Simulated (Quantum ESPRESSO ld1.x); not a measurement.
Ra II, 87 electrons, occupied as [Hg] 6p4 7s1 6d2 (not the ground configuration). Calculated with ld1.x of Quantum ESPRESSO 7.5: Dirac Kohn-Sham, exchange-only PBE, spin-unpolarised, spherical densities, point nucleus; open shells are shared between the two j in proportion to 2j + 1.

Unscreened Slater integrals over Kohn-Sham orbitals (cm^-1). Large and small components are both included.

integral,value
"F0(6d5/2,6d5/2)",60169
"F2(6d5/2,6d5/2)",31663
"F4(6d5/2,6d5/2)",20984
"F0(6d5/2,6d3/2)",61355
"F2(6d5/2,6d3/2)",32261
"G2(6d5/2,6d3/2)",32207
"G4(6d5/2,6d3/2)",21356
"F0(6d5/2,7s1/2)",52700
"G2(6d5/2,7s1/2)",21285
"F0(6d5/2,6p3/2)",71116
"F2(6d5/2,6p3/2)",32706
"G1(6d5/2,6p3/2)",34581
"G3(6d5/2,6p3/2)",21659
"F0(6d5/2,6p1/2)",72853
"G3(6d5/2,6p1/2)",17136
"F0(6d3/2,6d3/2)",62627
"F2(6d3/2,6d3/2)",32988
"F0(6d3/2,7s1/2)",53387
"G2(6d3/2,7s1/2)",20246
"F0(6d3/2,6p3/2)",73279
"F2(6d3/2,6p3/2)",34659
"G1(6d3/2,6p3/2)",38208
"G3(6d3/2,6p3/2)",23858
"F0(6d3/2,6p1/2)",75230
"G1(6d3/2,6p1/2)",30524
"F0(7s1/2,7s1/2)",48353
"F0(7s1/2,6p3/2)",58545
"G1(7s1/2,6p3/2)",7101.5
"F0(7s1/2,6p1/2)",59472
"G1(7s1/2,6p1/2)",4610.6
"F0(6p3/2,6p3/2)",94476
"F2(6p3/2,6p3/2)",51652
"F0(6p3/2,6p1/2)",99609
"G2(6p3/2,6p1/2)",52079
"F0(6p1/2,6p1/2)",106080

Timing: the calculation behind this needed 0.8 s on one thread (processor not recorded).
